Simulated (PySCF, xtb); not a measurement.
C₃H₆O₂Si, SMILES C=C1OC([SiH3])O1.

Harmonic wavenumbers (cm⁻¹) from xtb with GFN2-xTB at its own minimum, in rising order: 94, 97, 180, 287, 356, 528, 565, 566, 673, 720, 733, 761, 767, 770, 780, 909, 1019, 1029, 1114, 1154, 1226, 1249, 1352, 1795, 2301, 2309, 2313, 2901, 3159, 3203.

Question: What does PBE0-D3(BJ)/def2-SVP (PySCF) give at its own minimum? (An estimate is asked for; the answer gives what the named calculation found.)

Answer: 96, 145, 204, 299, 392, 525, 621, 645, 655, 737, 792, 824, 898, 898, 931, 938, 1013, 1058, 1128, 1187, 1317, 1347, 1379, 1828, 2247, 2257, 2273, 3052, 3218, 3333. Paired by order, the mean absolute difference is 56 cm⁻¹ and the zero-point energies are 49.9 and 51.8 kcal/mol.
